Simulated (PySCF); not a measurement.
# Working out the ionisation energy of I

I [Kr] 4d10 5s2 5p5 (2P) → I⁺ [Kr] 4d10 5s2 5p4 (3P). Calculation: PySCF 2.14, in aug-cc-pVTZ-PP with one added diffuse shell each of d, f type with ECP28MDF (6s5p5d3f, 67 functions); scalar relativity through the core potential. Frozen: 4s2 4p6 4d10. Energies in hartree (1 hartree = 27.21139 eV):

| part | I (lower) | I⁺ (upper) |
| --- | --- | --- |
| UHF | -294.661906 | -294.311098 |
| CCSD correlation | -0.133719 | -0.105793 |
| (T) | -0.004458 | -0.002973 |

What does Hartree-Fock give?

(-294.311098) − (-294.661906) = 0.350808 hartree = 9.546 eV.

What do CCSD and CCSD(T) give?

The CCSD correlation energies differ by 0.027926 hartree = 0.760 eV and the triples by 0.001485 hartree = 0.040 eV, so CCSD gives 10.306 eV and CCSD(T) 10.346 eV.

Measured between the centres of the two terms (NIST): 10.519 eV, so CCSD(T) (valence) is off by -0.173 eV.

What remains against the reference includes basis incompleteness, the frozen core and higher excitations.

Timing: of two of the runs behind this (PySCF), the shorter took 3.9 s of wall time and the longer 4.5 s, on one thread of Arm Neoverse V2. The hosts were shared, so the times are rough. Work shared with other runs, such as the integrals, isn't counted.
